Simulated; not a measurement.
Reactions of C$_{3}$H$_{9}$AlO$_{3}$ (`C[O][Al]([O]C)[O]C`).

Gas-phase electronic energies from the program, PBE0-D4/def2-TZVP geometries. CBS: MP2 limit from def2 TZ/QZ plus the TZ coupled-cluster correction, frozen cores. This one scheme is used for every species, atoms too. Functionals use def2-TZVPP. B3LYP here is the variant with VWN-RPA as its local correlation; programs differ in this. Open shells (•) are unrestricted, without spin–orbit coupling. Spin–orbit coupling would lower the free atoms: a little for Al, C, O. Bonds to Ge, Zn are less sure, by a few kJ/mol each and by 10 to 20 or more in all where they break to atoms, as the def2 sets lack core-valence functions. Scalar relativity is left out up to krypton. Each species was taken in one conformer, which may not be the lowest.

```tsv
reaction	B2PLYP (kcal/mol)	PBE-D4 (kcal/mol)	B3LYP-D4 (kcal/mol)	CCSD(T)/CBS(def2) (kcal/mol)
`C[O][Al]([O]C)[O]C` → `C[O][Al][O]C`• + `C[O]`•	116.6	110.7	113.4	121.8
`C[O][Al]([O]C)[O]C` + HCl → `C[O][Al]([Cl])[O]C` + CH₃OH	-7.4	-8.4	-7.0	-8.1
`C[O][Al]([O]C)[O]C` + `OB(S)Cl` → `C[O][Al]([Cl])[O]C` + `COB(O)S`	-17.5	-16.8	-17.5	-18.4
`C[O][Al]([O]C)[O]C` + H₂ → `C[O][AlH][O]C` + CH₃OH	25.9	24.0	26.3	26.2
`C[O][Al]([O]C)[O]C` → `C[O][AlH][O]C` + `C=O`	53.7	53.3	54.1	56.1
`C[O][Al]([O]C)[O]C` + H–F → `C[O][Al]([F])[O]C` + CH₃OH	-11.5	-10.7	-10.8	-10.8
`C[O][Al]([O]C)[O]C` → Al• + 3 C• + 9 H• + 3 O•	1493.2	1530.8	1505.2	1509.8
`C[O][Al]([O]C)[O]C` + `NB(S)S` → `C[O][Al]([NH2])[O]C` + `COB(S)S`	5.7	5.0	5.5	5.0
`C[O][Al]([O]C)[O]C` + `[OH][Ge]([F])([Cl])[Cl]` → `C[O][Al]([F])[O]C` + `C[O][Ge]([OH])([Cl])[Cl]`	-6.4	-6.3	-6.5	-8.2
`C[O][Al]([O]C)[O]C` + `[SiH3][O][ZnH]` → `C[O][AlH][O]C` + `C[O][Zn][O][SiH3]`	27.8	26.5	28.7	26.8
```

Largest T1 diagnostic: 0.019, for `C[O]`•.

Wall-clock times of runs on species here (2 to 16 atoms): PBE-D4/def2-TZVPP single point (20 runs), 0.1 to 7 s each on 2 to 4 threads, plus one NVIDIA H100 GPU for 4 of the runs; PBE0-D4/def2-TZVP vibrational analysis (16 runs), 0.15 s to 5.1 min each on 2 to 4 threads, plus one NVIDIA H100 GPU for 3 of the runs. They ran on various AMD EPYC and Arm Neoverse processors (where recorded). Some hosts and some GPUs were shared, and the program was a development build.
